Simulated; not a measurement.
Hf2C2. The state is a singlet with charge 0. Geometry B3LYP-D4/def2-TZVP; atoms count from 1.

```xyz
4

Hf    1.066    0.089   -0.952
Hf   -1.065   -0.088    0.952
C     0.661   -1.032    0.644
C    -0.662    1.032   -0.644
```

In the def2 sets Hf takes a core potential; there is no spin–orbit coupling. Another isomer (triplet) lies 0.57 eV lower at PBE0-D4/def2-TZVP; other spin states weren't run for this one.

Q: Estimate the Mulliken populations from the PBE0/def2-TZVP orbitals of the program.

A: 
```
atom  charge (e)  d electrons
 Hf1        0.49         2.49
 Hf2        0.49         2.49
  C3       -0.49            –
  C4       -0.49            –
```
Mulliken values depend strongly on the basis.

Q: And the Mayer bond orders between heavy atoms (over 0.3)?

A: Hf1–Hf2 1.14 (2.86 Å); Hf1–C3 1.85 (1.99 Å); Hf1–C4 1.85 (1.99 Å); Hf2–C3 1.85 (1.99 Å); Hf2–C4 1.85 (1.99 Å).
